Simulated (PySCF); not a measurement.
Structure with atom numbers: `[CH:1]#[C:2]/[C:3]([C:4]#[N:5])=[CH:6]\[CH2:7][C:8](=[CH2:9])[CH3:10]` (H(Xn): hydrogen on atom n). Ha(C9) is cis to C7; Hb(C9) is trans to C7.

Geometry: PBE0-D3(BJ)/def2-SVP; GIAO shifts from PySCF, gas phase, non-relativistic, averaged over equivalent atoms.

At KT2/pcSseg-1 (215 basis functions, 58 s wall time on 1 thread of an Arm Neoverse V1, shared host):
| atoms | δ (ppm) |
| --- | --- |
| C6 | 157.1 |
| C8 | 140.8 |
| C9 | 113.6 |
| C4 | 110.4 |
| C3 | 96.1 |
| C1 | 86.2 |
| C2 | 73.7 |
| C7 | 45.3 |
| C10 | 23.9 |
| N5 | 292.7 |
| H(C6) | 6.50 |
| Hb(C9) | 5.05 |
| Ha(C9) | 5.01 |
| H(C1) | 3.54 |
| H(C7) | 3.23 |
| H(C10) | 1.80 |

δ = σ(ref) − σ, references computed at the same level: $^{13}$C (σ = 183.22 ppm), $^{1}$H (σ = 31.18 ppm) vs TMS; $^{15}$N (σ = 264.30 ppm) against NH3.

What do these become at PBE0/pcSseg-1?

Answers


```csv
atoms,δ at PBE0/pcSseg-1,change
C6,171.1,+14.0
C8,150.2,+9.4
C9,123.1,+9.5
C4,120.7,+10.3
C3,104.4,+8.3
C1,95.0,+8.8
C2,78.4,+4.7
C7,44.4,-0.9
C10,23.5,-0.4
N5,316.8,+24.1
H(C6),6.78,+0.28
Hb(C9),5.25,+0.20
Ha(C9),5.23,+0.22
H(C1),3.43,-0.11
H(C7),3.17,-0.06
H(C10),1.77,-0.03
```

Chemical shifts δ = σref − σ; TMS for $^{13}$C (σref 184.41) and $^{1}$H (σref 31.27); $^{15}$N (σref 265.67) against NH3, all at this level.

The largest change is at N5 (nitrile nitrogen). Cost: 215 basis functions, 41 s wall time on 1 thread of an Arm Neoverse V1, shared host. The order of the carbon signals is the same at both levels.

Experimental scales use liquid or dissolved standards, which lie at an offset from isolated NH3 (liquid NH3: subtract about 20 ppm). Unscaled 15N shifts of sp2 nitrogen come out 20 to 40 ppm too high even then.
